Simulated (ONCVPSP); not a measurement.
# Bi (Z = 83): ONCV pseudisation with PBE, scalar-relativistic reference atom.

ONCVPSP 4.0.1 was run on this input:

```
# ATOM AND REFERENCE CONFIGURATION
# atsym  z   nc   nv     iexc    psfile
  Bi 83.00   13    2        4      upf
#
#   n    l    f
    1    0    2.00
    2    0    2.00
    2    1    6.00
    3    0    2.00
    3    1    6.00
    3    2   10.00
    4    0    2.00
    4    1    6.00
    4    2   10.00
    4    3   14.00
    5    0    2.00
    5    1    6.00
    5    2   10.00
    6    0    2.00
    6    1    3.00
#
# PSEUDOPOTENTIAL AND OPTIMIZATION
# lmax
    2
#
#   l,   rc,      ep,       ncon, nbas, qcut
    0    1.80    0.00    3    6    3.10
    1    2.05    0.00    4    8    4.30
    2    2.05    0.46    3    7    4.40
#
# LOCAL POTENTIAL
# lloc, lpopt,  rc(5),   dvloc0
    4    2    1.40    0.00
#
# VANDERBILT-KLEINMAN-BYLANDER PROJECTORs
# l, nproj, debl
    0    2    0.60
    1    2    2.20
    2    1    3.80
#
# MODEL CORE CHARGE
# icmod, fcfact, rcfact
    3    5.00    1.50
#
# LOG DERIVATIVE ANALYSIS
# epsh1, epsh2, depsh
   -2.00    5.00    0.02
#
# OUTPUT GRID
# rlmax, drl
    6.00    0.01
#
# TEST CONFIGURATIONS
# ncnf
    4
# nvcnf
#   n    l    f
    2
    6    0    2.00
    6    1    2.00
#
    2
    6    0    2.00
    6    1    1.00
#
    2
    6    0    2.00
    6    1    0.00
#
    2
    6    0    1.00
    6    1    4.00
#
```

Command:

```bash
oncvpsp.x < Bi.dat > Bi.out
```

Output (shortened: citation, most of the input echo, consistency checks and plot data are left out):

```
ONCVPSP  (Optimized Norm-Conservinng Vanderbilt PSeudopotential)
scalar-relativistic version 4.0.1

#   n    l    f        energy (Ha)
    1    0    2.00    -3.3327542E+03
    2    0    2.00    -5.9879428E+02
    2    1    6.00    -5.1208138E+02
    3    0    2.00    -1.4454215E+02
    3    1    6.00    -1.1977608E+02
    3    2   10.00    -9.4941820E+01
    4    0    2.00    -3.3177485E+01
    4    1    6.00    -2.5065335E+01
    4    2   10.00    -1.5804416E+01
    4    3   14.00    -5.6076719E+00
    5    0    2.00    -5.7986858E+00
    5    1    6.00    -3.5227282E+00
    5    2   10.00    -9.9525491E-01
    6    0    2.00    -5.3201880E-01
    6    1    3.00    -1.6798113E-01

Reference configufation results
  iterations    22
  all-electron total energy (Ha)   -2.15307709D+04

Begin loop to  construct optimized pseudo wave functions
and semi-local pseudopoentials for all angular momenta

   Wellstate for l =  0  n =  7
     eigenvalue =   0.0680
     asymptotic potential =   0.5680
     half-point radius =  9.0987

Calculating optimized projector #   1

 for l=   0

    Fraction of norm inside rc  0.328220
    Optimizing pswf for qcut=   3.11 a_B^-1,  ecut=   4.84 Ha
    Residual kinetic energy error=  9.57D-03 Ha

    Energy error per electron        Cutoff
         Ha          eV             Ha
         0.01000     0.27211        4.91
         0.00100     0.02721       19.53
         0.00010     0.00272       27.82
         0.00001     0.00027       55.55

Calculating optimized projector #   2

 for l=   0

    Fraction of norm inside rc  0.056690
    Optimizing pswf for qcut=   3.11 a_B^-1,  ecut=   4.84 Ha
    Residual kinetic energy error=  3.00D-03 Ha

    Energy error per electron        Cutoff
         Ha          eV             Ha
         0.01000     0.27211        3.52
         0.00100     0.02721        8.30
         0.00010     0.00272       36.01
         0.00001     0.00027       58.10

   Wellstate for l =  1  n =  8
     eigenvalue =   2.0320
     asymptotic potential =   2.5320
     half-point radius =  4.3684

Calculating optimized projector #   1

 for l=   1

    Fraction of norm inside rc  0.185141
    Optimizing pswf for qcut=   4.29 a_B^-1,  ecut=   9.22 Ha
    Residual kinetic energy error=  8.70D-05 Ha

    Energy error per electron        Cutoff
         Ha          eV             Ha
         0.01000     0.27211        2.63
         0.00100     0.02721        5.74
         0.00010     0.00272        8.20
         0.00001     0.00027       46.42

Calculating optimized projector #   2

 for l=   1

    Fraction of norm inside rc  0.123184
    Optimizing pswf for qcut=   4.29 a_B^-1,  ecut=   9.22 Ha
    Residual kinetic energy error=  9.26D-03 Ha

    Energy error per electron        Cutoff
         Ha          eV             Ha
         0.01000     0.27211        7.80
         0.00100     0.02721       56.11
         0.00010     0.00272       66.18
         0.00001     0.00027       86.48

   Wellstate for l =  2  n =  6
     eigenvalue =   0.4600
     asymptotic potential =   0.9600
     half-point radius =  3.8822

Calculating optimized projector #   1

 for l=   2

    Fraction of norm inside rc  0.113185
    Optimizing pswf for qcut=   4.39 a_B^-1,  ecut=   9.66 Ha
    Residual kinetic energy error=  3.28D-02 Ha

    Energy error per electron        Cutoff
         Ha          eV             Ha
         0.01000     0.27211       20.99
         0.00100     0.02721       51.78
         0.00010     0.00272       65.69

Construct Vanderbilt / Kleinmman-Bylander projectors

B matrix Hermiticity error, ll=   0
   1   2    3.2361E-05

  Orthonormal projector coefficients  8.4679E+00  2.3930E+00

B matrix Hermiticity error, ll=   1
   1   2   -1.3376E-04

  Orthonormal projector coefficients  7.1287E+00  1.5757E+00

Model core correction analysis
  based on d2Exc/dn_idn_j

d2excae - all-electron derivatives

   -2.269409D-02   -1.676954D-02
   -1.676871D-02   -2.103657D-02

d2excps - pseudofunction derivatives with no core correction

   -3.836241D-02   -2.207488D-02
   -2.207801D-02   -2.309009D-02

rms 2nd derivative error    8.747122E-03

rmatch, rhocmatch    1.9508    0.5974

Teter function model core charge with specified parameters

d2excps - pseudofunction derivatives with core correction

   -2.100821D-02   -1.446736D-02
   -1.446702D-02   -1.791341D-02

rms 2nd derivative error    2.408016E-03

Pseudoatom total energy   -5.565756

Diagnostic tests using Vanderbilt-Kleinman-Bylander pseudopotentials
  1 or more projectors used as specified by nproj input data

   l    rcore       rmatch      e in        delta e   norm test  slope test

   0   1.8048257   1.8596241  -0.5320188   0.0000233   1.0000318   0.9961466
   0   1.8048257   1.8596241   0.0679812   0.0002040   1.0001136   1.0001136

   1   2.0586895   2.1211958  -0.1679811   0.0000012   1.0000264   1.0000180
   1   2.0586895   2.1211958   2.0320189   0.0000021   1.0004030   1.0004030

   2   2.0586895   2.1211958   0.4600000  -0.0003911   0.9997262   0.9997262

 Testing for bound ghosts
   n   l    E NL Schr. Eq   E Basis Diag.   E Cutoff

   1   0       -0.531996       -0.528846     38.27

   2   1       -0.167980       -0.155059     70.80

 Testing for highly-localized positive-energy ghosts
       l    <radius>/rc     E Basis Diag.   E Cutoff

       0        0.280064        0.915501     38.27  WARNING - GHOST(+)

       1        0.501218        3.158983     70.80  WARNING - GHOST(+)

Test configuration 0

   n   l     f        eae           eps        diff
   1   0  2.0000-3332.75421798
   2   0  2.0000 -598.79428078
   2   1  6.0000 -512.08138403
   3   0  2.0000 -144.54214705
   3   1  6.0000 -119.77607724
   3   2 10.0000  -94.94182022
   4   0  2.0000  -33.17748489
   4   1  6.0000  -25.06533529
   4   2 10.0000  -15.80441584
   4   3 14.0000   -5.60767186
   5   0  2.0000   -5.79868576
   5   1  6.0000   -3.52272823
   5   2 10.0000   -0.99525491
   6   0  2.0000   -0.53201880   -0.53199554    2.33D-05
   6   1  3.0000   -0.16798113   -0.16797990    1.23D-06

    Total energies and differences
      AE_ref= -2.15307709D+04  AE_tst= -2.15307709D+04  dif=  0.00D+00
      PS_ref= -5.56575578D+00  PS_tst= -5.56575578D+00  dif= -6.22D-15
      PSP excitation error=  6.22D-15

Test configuration 1

   n   l     f        eae           eps        diff
   1   0  2.0000-3333.05543613
   2   0  2.0000 -599.09456519
   2   1  6.0000 -512.38174460
   3   0  2.0000 -144.84215052
   3   1  6.0000 -120.07608831
   3   2 10.0000  -95.24180094
   4   0  2.0000  -33.47732570
   4   1  6.0000  -25.36515734
   4   2 10.0000  -16.10420016
   4   3 14.0000   -5.90741012
   5   0  2.0000   -6.09791913
   5   1  6.0000   -3.82194559
   5   2 10.0000   -1.29325378
   6   0  2.0000   -0.81253368   -0.81652271   -3.99D-03
   6   1  2.0000   -0.42038539   -0.42444948   -4.06D-03

    Total energies and differences
      AE_ref= -2.15307709D+04  AE_tst= -2.15304800D+04  dif=  2.91D-01
      PS_ref= -5.56575578D+00  PS_tst= -5.27312732D+00  dif=  2.93D-01
      PSP excitation error= -1.83D-03

Test configuration 2

   n   l     f        eae           eps        diff
   1   0  2.0000-3333.40610918
   2   0  2.0000 -599.44336830
   2   1  6.0000 -512.73069052
   3   0  2.0000 -145.19035973
   3   1  6.0000 -120.42431021
   3   2 10.0000  -95.58997175
   4   0  2.0000  -33.82515042
   4   1  6.0000  -25.71293290
   4   2 10.0000  -16.45189017
   4   3 14.0000   -6.25499593
   5   0  2.0000   -6.44427639
   5   1  6.0000   -4.16807317
   5   2 10.0000   -1.63658387
   6   0  2.0000   -1.12842244   -1.14037754   -1.20D-02
   6   1  1.0000   -0.70538934   -0.71734151   -1.20D-02

    Total energies and differences
      AE_ref= -2.15307709D+04  AE_tst= -2.15299197D+04  dif=  8.51D-01
      PS_ref= -5.56575578D+00  PS_tst= -4.70480041D+00  dif=  8.61D-01
      PSP excitation error= -9.82D-03

Test configuration 3

   n   l     f        eae           eps        diff
   1   0  2.0000-3333.79630808
   2   0  2.0000 -599.83066026
   2   1  6.0000 -513.11819751
   3   0  2.0000 -145.57669255
   3   1  6.0000 -120.81066066
   3   2 10.0000  -95.97625210
   4   0  2.0000  -34.21082918
   4   1  6.0000  -26.09852509
   4   2 10.0000  -16.83734096
   4   3 14.0000   -6.64027407
   5   0  2.0000   -6.82744064
   5   1  6.0000   -4.55066436
   5   2 10.0000   -2.01443891
   6   0  2.0000   -1.46991859   -1.49335138   -2.34D-02

    Total energies and differences
      AE_ref= -2.15307709D+04  AE_tst= -2.15290619D+04  dif=  1.71D+00
      PS_ref= -5.56575578D+00  PS_tst= -3.82951747D+00  dif=  1.74D+00
      PSP excitation error= -2.73D-02

Test configuration 4

   n   l     f        eae           eps        diff
   1   0  2.0000-3332.81984785
   2   0  2.0000 -598.85867560
   2   1  6.0000 -512.14567323
   3   0  2.0000 -144.60706234
   3   1  6.0000 -119.84097707
   3   2 10.0000  -95.00662778
   4   0  2.0000  -33.24258481
   4   1  6.0000  -25.13037720
   4   2 10.0000  -15.86936764
   4   3 14.0000   -5.67259995
   5   0  2.0000   -5.86327008
   5   1  6.0000   -3.58680971
   5   2 10.0000   -1.05475632
   6   0  1.0000   -0.56963912   -0.57194386   -2.30D-03
   6   1  4.0000   -0.19267497   -0.19266627    8.70D-06

    Total energies and differences
      AE_ref= -2.15307709D+04  AE_tst= -2.15304003D+04  dif=  3.71D-01
      PS_ref= -5.56575578D+00  PS_tst= -5.19400018D+00  dif=  3.72D-01
      PSP excitation error= -1.23D-03
```

The run took about 3.6 s on one core of a shared server CPU.
